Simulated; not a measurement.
Ga V, configuration [Ar] 3d9. Calculated with a radial shooting solver on a logarithmic mesh with Libxc functionals: Dirac Kohn-Sham, PBEsol, spin-unpolarised, spherical densities, finite nucleus; open shells fill j = l - 1/2 first; Fermi nuclear charge, rms radius 3.9973 fm.

Normalised radial functions P(r) = r R(r) (large component), r in bohr:

```
   r/bohr * 2p3/2 (the largest magnitude, 2.2, reaches the edge; | marks zero)
 0.005934 |*
 0.007543 |*
 0.009513 | *
  0.01209 |  *
  0.01525 |   *
  0.01939 |     *
  0.02465 |        *
  0.03108 |            *
  0.03951 |                 *
  0.04983 |                        *
  0.06335 |                                *
  0.07989 |                                         *
   0.1016 |                                                 *
   0.1281 |                                                      *
   0.1628 |                                                      *
   0.2053 |                                                 *
    0.261 |                                      *
   0.3292 |                         *
   0.4185 |             *
   0.5278 |     *
   0.6709 | *
   0.8461 *
    1.076 *
    1.356 *
    1.724 *
    2.175 *
    2.765 *
```

2p3/2: eigenvalue -1148.2 eV, 0 radial nodes, <r> = 0.192 bohr, 90 % of the charge inside 0.313 bohr.

The calculation behind this needed 0.08 s (wall time) on one thread of Intel Xeon Platinum 8375C. The host was shared, so the time is rough.
